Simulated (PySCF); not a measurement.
# Identify the compound

An unknown has the formula C$_{5}$H$_{11}$FO$_{3}$Si. Its calculated NMR data are:

¹H NMR (400 MHz, computed): δ 4.83 (m, 1H), 4.01 (s, 3H), 3.69 (s, 3H), 3.41 (m, 1H), 2.34 (s, 3H).

¹³C{¹H} NMR (computed): δ 214.5 (C), 88.3 (CH), 60.8 (CH3), 53.5 (CH3), 31.4 (CH3).

- GIAO PBE0/pcSseg-1 shieldings
- coordinates at the GFN2-xTB level
- run in PySCF
- rapidly exchanging positions averaged, non-relativistic Hamiltonian, isolated molecule, a single conformation

Chemical shifts δ = σref − σ; ¹H (31.72 ppm), ¹³C (186.93 ppm) against TMS, all at this level.

Which of these isomers gave the spectra?
A. CO[C@@H](C(C)=O)[Si@H](F)OC
B. CCO[Si@H]1OC[C@@H](F)CO1
C. CCO[Si@H]1OC[C@H](F)CO1

## Answers

A. 

The formula gives 1 degree of unsaturation (no ring in the answer). 5 carbon signals for 5 carbons: no two carbons are equivalent. Carbon types of the structure: 1 × C, 1 × CH, 3 × CH3, leaving 1 H on heteroatoms. δC 214.5: ketone carbonyl carbon; low-lying n→π* states of the double bond to the heteroatom give a large paramagnetic term (-280 ppm). δC 88.3: sp3 CH bonded to O and Si, α to a carbonyl; pulled downfield by the heteroatom. δC 60.8, 53.5: methyl carbon bonded to O; pulled downfield by the heteroatom. δC 31.4: methyl carbon α to a carbonyl; the adjacent C=O deshields it moderately. δH 4.01, 3.69: hydrogen on a methyl carbon bonded to O; its carbon carries O, which withdraws density.

The others: CCO[Si@H]1OC[C@@H](F)CO1 would give 4 carbon signals, not 5; CCO[Si@H]1OC[C@H](F)CO1 would give 4 carbon signals, not 5.

Splittings by ¹⁹F in the carbon and heteronuclear signals aren't shown, as no couplings were computed. Shifts are as computed. Against solution values, carbons near 30 ppm lie about +3 ppm off and those near 130 ppm about +5 ppm. Of 1309 compounds with measured shifts, 239 miss one by over three times the rms of a fit or turn the order of signals round; such compounds aren't used in these exercises. Multiplicities follow the n + 1 count of equivalent neighbours, as no J values were calculated; m marks all less simple cases, F and P coupling included.

Time and hardware: 3 timed runs behind this (PBE0/pcSseg-1 NMR shielding; inputs of 21 atoms) needed 96 s to 1.9 min of wall time each, on one thread of Arm Neoverse N1 or Intel Xeon at 2.7 GHz. The hosts were shared with other jobs.
